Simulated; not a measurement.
Q: The table gives one normalised radial function P(r) = r R(r) of Pu+ in [Rn] 5f4 7p3 (r in bohr). Calculated with a radial shooting solver on a logarithmic mesh with Libxc functionals: scalar-relativistic Kohn-Sham, r2SCAN, spin-unpolarised, spherical densities, finite nucleus; meta-GGA in the generalised Kohn-Sham scheme; Fermi nuclear charge, rms radius 5.8948 fm.

r,P
0.002663,0.0276
0.003667,0.0451
0.00505,0.0729
0.007011,0.1166
0.009655,0.1782
0.0133,0.2591
0.01831,0.3482
0.02522,0.4123
0.03473,0.3884
0.04821,0.1946
0.06639,-0.1679
0.09142,-0.5203
0.1259,-0.4923
0.1734,0.1077
0.2407,0.7763
0.3315,0.5373
0.4565,-0.5872
0.6286,-1.3968
0.8657,-1.1474
1.202,-0.4607
1.655,-0.0953
2.279,-0.0088
3.138,-0.0003
4.322,0.0000
6,0.0000
8.262,0.0000
11.38,0.0000

Which n and l does it have? It may be an empty orbital.

A: n = 5, l = 1: the number of nodes gives n - l - 1 = 3, the rise at small r (about r^(l+1), flatter next to the nucleus through relativity) gives l, and the extent must fit the shell. The curve is that of 5p. 5p: eigenvalue -250.44 eV, 3 radial nodes at r = 0.0580, 0.166, 0.392 bohr, <r> = 0.720 bohr, 90 % of the charge inside 1.02 bohr.

Time and hardware: the calculation behind this took 0.32 s on one thread (processor not recorded).
